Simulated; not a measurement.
An input meant for ZnMeCl (CH3ClZn) (charge 0, singlet; atoms displaced at random, 0.03 Å in each coordinate).

```yaml
crystal:
  periodic: [false, false, false]
  atoms:
    - {symbol: Zn, position_ang: [0.036757, 0.115529, -2.377095]}
    - {symbol: C, position_ang: [0.015694, 0.055118, 1.789337]}
    - {symbol: H, position_ang: [-0.970188, 2.049142, 2.651184]}
    - {symbol: H, position_ang: [2.314336, -0.104824, 2.671900]}
    - {symbol: H, position_ang: [-1.133168, -1.867347, 2.525682]}
    - {symbol: Cl, position_ang: [0.016748, 0.029050, -7.153883]}
basis:
  gaussian: {orbitals: STO-3G}
hamiltonian: {xc: {name: PBE0-DH}}
scf: {omitted_lower_state_checks: [starts]}
```

```sh
$ dft run in.yaml --threads 4 --pin off --events-out ev --progress --plain --max-ram 3916MiB
```

It prints (some lines left out):

```
Functional definition: PBE0-DH
  name "PBE0-DH"
  cite "Brémond & Adamo, J. Chem. Phys. 135, 024106 (2011) doi:10.1063/1.3604569"
  cite "Perdew, Burke & Ernzerhof, Phys. Rev. Lett. 77, 3865 (1996) doi:10.1103/PhysRevLett.77.3865"
  parameter a = 1/2
  parameter c = 1/8
  exchange = (1 - a)*pbe_x + a*exact_x
  correlation = (1 - c)*pbe_c + c*(mp2_os + mp2_ss)
these checks for a lower state are left out or cut short: starts
341 factors; integrals over basis functions are off by at most 7.9e-5 eV
mean field evaluation 1: about -60083.7017 eV, gradient 2.4e2 eV
mean field evaluation 2: about -60083.9424 eV, gradient 2.4e2 eV
mean field evaluation 4: about -60055.4633 eV, gradient 3.2e2 eV
mean field evaluation 8: about -60902.4483 eV, gradient 2.2e1 eV
mean field evaluation 16: about -61266.7390 eV, gradient 1.2e1 eV
mean field evaluation 32: about -61269.0553 eV, gradient 7.0e-6 eV
mean field -61269.05532285 eV, -2251.5962534573 hartree, gradient 1.1e-6 eV, S^2 0.000000; 0 other end points of the search recorded, 0 dependent functions left out; unrestricted orbitals would lower it
11 core orbitals not correlated: weight in the atoms' cores, before any rotation towards them, 1.000 or more for the frozen orbitals, at most 0.000 for the correlated occupied ones
reference -61269.05533899 eV, -2251.5962540507 hartree; 17, 17 occupied and 7, 7 virtual orbitals, 341 factors
second order -25.11423428 eV of doubles, -0.00000000 eV of singles
Total energy: -61272.19461828 eV, -2251.7116204365 hartree
Checks for a lower state left out: starts
```

In this input the geometry is stretched to more than twice its size. Self-consistency was reached. The result belongs to that input, not to the species as meant.

Correlated methods freeze 11 core orbitals. The restricted singlet is unstable: a solution with broken spin symmetry lies lower.

The run behind this (6 atoms in its input) took 1.8 s (wall time) on 4 threads of AMD EPYC 7B13. The host was shared, so the time is rough. The program was a development build.
